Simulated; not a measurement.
Input (RPA@PBE/def2-TZVPP):

Input:
```yaml
crystal:
  periodic: [false, false, false]
  atoms:
    - {symbol: Sn, position_ang: [-0.03671029, 0.03918510, -0.01708420]}
    - {symbol: H, position_ang: [0.48868748, -1.34950674, -1.04798386]}
    - {symbol: H, position_ang: [-0.31208782, -1.02448347, 1.41819917]}
    - {symbol: H, position_ang: [1.65891466, 0.41473540, 0.48399458]}
basis:
  gaussian:
    orbitals: def2-TZVPP
hamiltonian:
  xc: pbe
total_charge: -1
magnetization: {spin_polarized: false}
correlation: {method: rpa, electrons: outside_noble_gas}
```

End of the output:

```
integrals: 0.04 GiB planned
695 factors; integrals over basis functions are off by at most 7.1e-4 eV
mean field: 0.27 GiB planned
mean field evaluation 1: about -5879.4116 eV, gradient 1.9e1 eV
mean field evaluation 2: about -5879.4067 eV, gradient 1.9e1 eV
mean field evaluation 4: about -5880.2040 eV, gradient 3.6e0 eV
mean field evaluation 8: about -5880.2392 eV, gradient 1.5e-1 eV
mean field evaluation 16: about -5880.2393 eV, gradient 2.3e-6 eV
mean field -5880.23932444 eV, -216.0948094036 hartree, gradient 2.3e-6 eV, S^2 0.000000; 0 other end points of the search recorded, 0 dependent functions left out
9 core orbitals not correlated
reference -5851.93261971 eV, -215.0545571919 hartree; 4, 4 occupied and 79, 79 virtual orbitals, 695 factors
Total energy: -5859.60034612 eV, -215.3363409400 hartree
```
